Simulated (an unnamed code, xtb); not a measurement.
Bond length: GFN2-xTB against PBE0 for 13 species with C–Ge bonds (Å; each level at its own relaxed geometries; xtb for GFN2-xTB; the unnamed code for the rest; where no basis is named, def2-TZVP; DFT functionals carry a dispersion term only where D3 is named).

```csv
species,quantity,GFN2-xTB,PBE,PBE0,GFN2-xTB − PBE0
"C2H4Ge (SMILES C#[C][GeH3]), singlet",mean C–Ge bond,1.890,1.907,1.900,-0.010
"GeF(CH3)3, singlet",mean C–Ge bond,1.987,1.961,1.944,+0.043
"C2H6Ge (SMILES C=[CH][GeH3]), singlet",mean C–Ge bond,1.942,1.952,1.939,+0.003
"C2H8Ge2 (SMILES [GeH3]/[CH]=[CH]/[GeH3]), singlet",mean C–Ge bond,1.945,1.958,1.945,+0.001
"GeF3(CH3), singlet",mean C–Ge bond,1.966,1.930,1.911,+0.055
"GeH3(tBu) (SMILES C[C](C)(C)[GeH3]), singlet",mean C–Ge bond,2.005,2.001,1.982,+0.023
"C3H10Ge, [CH3][GeH]([CH3])[CH3] (C3v), singlet",mean C–Ge bond,1.977,1.974,1.958,+0.020
"C3H6Ge (SMILES C#C[CH2][GeH3]), singlet",mean C–Ge bond,1.982,1.997,1.978,+0.004
"GeF2(CH3)2, singlet",mean C–Ge bond,1.982,1.945,1.927,+0.055
"C2H10Ge2 (SMILES [CH3][GeH2][CH2][GeH3]), singlet",mean C–Ge bond,1.968,1.972,1.957,+0.012
"[C3H9Ge]+, singlet",mean C–Ge bond,2.002,2.016,2.011,-0.009
"Ge(CH3)3(OH), singlet",mean C–Ge bond,1.990,1.968,1.951,+0.039
"GeCl3(CH3), singlet",mean C–Ge bond,2.002,1.946,1.927,+0.075
```

Over these rows GFN2-xTB lies above PBE0 in 11 and below it in 2. Mean signed difference +0.024 Å (median +0.020), mean absolute 0.027 Å. Range: -0.010 (C2H4Ge (SMILES C#[C][GeH3]), singlet) to +0.075 (GeCl3(CH3), singlet); nearest: C2H8Ge2 (SMILES [GeH3]/[CH]=[CH]/[GeH3]), singlet.

PBE0 is itself an approximate functional, so these are differences between two approximations. How the rows were picked: each rests on the lowest structure that PBE0 found for a species, here main-group singlets alone whose bonds of this kind lie within 0.06 Å of each other, and only if it has the bonds drawn (isomer and cluster sets apart). 23 such values of this class stand on points that pass the checks (modes over 15 cm⁻¹, clear bonding, no singlet with degenerate open orbitals and, where defined, T1 under 0.022 for singlets or 0.03 for open shells and <S²> within 0.1 of the pure value); species with a large T1 in CCSD(T) are not taken. For 20 of them GFN2-xTB reaches like points (same bonds, angles within 12°, torsions within 30°, angle sums at three-coordinate atoms within 8°) that pass too; the other 3 are left out, so the spread may be understated. These 13, one a species, are a random draw from those not tabulated elsewhere. Differences are taken before rounding.

[C3H9Ge]+, singlet: This formula covers several isomers, and the row should not be taken as a value for the trimethylgermyl cation.
